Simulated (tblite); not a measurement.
Start geometry of `CC1=CC(C(F)(F)F)=C[P@@H+]1C` from a force field or distance geometry (Å):
```
atom  x, y, z in Å
C1    -2.433   -0.761   -0.107
C2    -1.002   -0.441   -0.261
C3     0.051   -1.251    0.047
C4     1.335   -0.631   -0.240
C5     2.598   -1.394    0.049
F6     2.660   -2.548   -0.673
F7     2.713   -1.730    1.348
F8     3.717   -0.671   -0.268
C9     1.223    0.607   -0.730
P10   -0.471    1.104   -0.889
C11   -0.727    2.272    0.426
H12   -2.604   -1.775    0.275
H13   -2.949   -0.672   -1.064
H14   -2.908   -0.058    0.588
H15   -0.051   -2.241    0.445
H16    2.066    1.228   -0.987
H17   -0.874    1.371   -2.214
H18   -0.349    1.895    1.385
H19   -0.213    3.218    0.209
H20   -1.786    2.490    0.546
```

Question: What comes out of this run: GFN2-xTB geometry optimisation, gas phase (tblite 0.8.0)?

Answer: 
```
atom  x, y, z in Å
C1    -2.451   -0.848   -0.068
C2    -1.014   -0.516   -0.193
C3     0.056   -1.313   -0.002
C4     1.350   -0.681   -0.234
C5     2.618   -1.478   -0.028
F6     2.601   -2.598   -0.751
F7     2.748   -1.827    1.256
F8     3.700   -0.782   -0.372
C9     1.329    0.612   -0.611
P10   -0.389    1.119   -0.687
C11   -0.816    2.498    0.391
H12   -2.575   -1.862    0.304
H13   -2.948   -0.775   -1.037
H14   -2.957   -0.162    0.611
H15   -0.003   -2.347    0.298
H16    2.186    1.227   -0.827
H17   -0.742    1.413   -1.986
H18   -0.519    2.260    1.414
H19   -0.288    3.393    0.058
H20   -1.891    2.677    0.352
```

The energy falls by 8.7 kcal/mol over 72 L-BFGS steps, the largest force on an atom goes from 2.23 to 0.009 eV/Å, and the atoms move by 0.189 Å rms after alignment. The bond that changes most is C2–P10 (fully substituted alkene carbon to phosphonium phosphorus), which lengthens by 0.068 Å. Bonds longer at the end by more than 0.005 Å: 7 of 20; shorter: 9. Among the angles that change most is C11–P10–H17, from 122.0° to 109.9°. Among the dihedrals that turn most is C3–C2–P10–C11, from -105° to -120°. Rotational constants go from 1769, 580.6, 504.7 to 1725, 578.6, 489.7 MHz. The orientation of the end geometry is arbitrary; only internal coordinates are fixed.

Time: 0.53 s of wall time. Hardware: Arm Neoverse V2, one thread, no GPU (shared host).

Its GFN2-xTB frequencies are all real (lowest 18 cm⁻¹). 2 starts were optimised and ended at 0.00 and 0.04 kcal/mol (GFN2-xTB); the lowest of these is shown.

These are computed values.
